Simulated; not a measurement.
Born–Oppenheimer molecular dynamics of CH9NSSi2 (14 atoms, charge 0, multiplicity 1). It goes on from the last frame of an earlier run, with new velocities.

The calculation used RKS PBE0-D4/STO-3G.

```yaml
ensemble: NVT, Langevin thermostat
time_step: 4 fs
steps_asked: 40
set_temperature: 100 K
friction: 0.01 /fs
seed: 723045
```

First frame:

```xyz
14
Properties=species:S:1:pos:R:3
N -0.827 1.972 1.119
C -0.875 0.946 0.094
Si 0.588 -0.256 0.507
Si 0.125 -2.247 -0.577
S 2.263 0.775 -0.214
H -0.247 2.792 0.776
H -1.760 2.456 1.201
H -1.817 0.208 0.259
H -0.826 1.312 -0.948
H 0.896 -0.573 1.904
H 0.226 -2.212 -1.939
H 0.926 -3.418 -0.181
H -1.281 -2.147 -0.150
H 1.876 0.881 -1.486
```

(1) What does the run give?

(2) What happens to the structure?

(3) How do temperature and energy run in time?

Results:

(1) All steps were run.

```yaml
steps_done: 40
time_covered: 160 fs
mean_temperature_over_the_second_half: 307238 K
spread_of_the_potential_energy_over_the_second_half: 335.2 meV per atom
mean_potential_energy_of_the_second_half_above_the_start: 4734.5 meV per atom
```

The temperature shot up to 610000 K, far beyond the bath's, so the integration failed: the time step of 4 fs is too long for the fastest motions that this run met, and the later frames carry no physical meaning.

(2) Parted: N1–C2 1.45 → 14.07 Å, N1–H6 1.06 → 178.41 Å, N1–H7 1.05 → 137.65 Å, C2–H8 1.21 → 14.23 Å, C2–H9 1.11 → 23.95 Å, Si3–S5 2.09 → 10.59 Å. It ends as CSi2 + H + H + H + H + H + H + H + H + H + N + S. Pairs count as bonded within 1.25 times the sum of covalent radii (0.12 Å more for H–H). This is one draw of velocities; another would differ in detail.

(3) 
```json
{"time (fs)": "0.0", "T (K)": "93", "potential energy less start (eV)": "0.000"}
{"time (fs)": "12.0", "T (K)": "94168", "potential energy less start (eV)": "15.799"}
{"time (fs)": "24.0", "T (K)": "73764", "potential energy less start (eV)": "25.837"}
{"time (fs)": "36.0", "T (K)": "195115", "potential energy less start (eV)": "47.640"}
{"time (fs)": "48.0", "T (K)": "517299", "potential energy less start (eV)": "31.410"}
{"time (fs)": "60.0", "T (K)": "407626", "potential energy less start (eV)": "37.050"}
{"time (fs)": "72.0", "T (K)": "319121", "potential energy less start (eV)": "47.060"}
{"time (fs)": "84.0", "T (K)": "580466", "potential energy less start (eV)": "61.608"}
{"time (fs)": "96.0", "T (K)": "455911", "potential energy less start (eV)": "62.288"}
{"time (fs)": "108.0", "T (K)": "359640", "potential energy less start (eV)": "62.234"}
{"time (fs)": "120.0", "T (K)": "283153", "potential energy less start (eV)": "61.943"}
{"time (fs)": "132.0", "T (K)": "225576", "potential energy less start (eV)": "68.960"}
{"time (fs)": "144.0", "T (K)": "184807", "potential energy less start (eV)": "67.490"}
{"time (fs)": "156.0", "T (K)": "144409", "potential energy less start (eV)": "74.478"}
```

The run took 6.8 min on 1 thread of Arm Neoverse V1, on a shared host, peak memory 0.14 GiB.
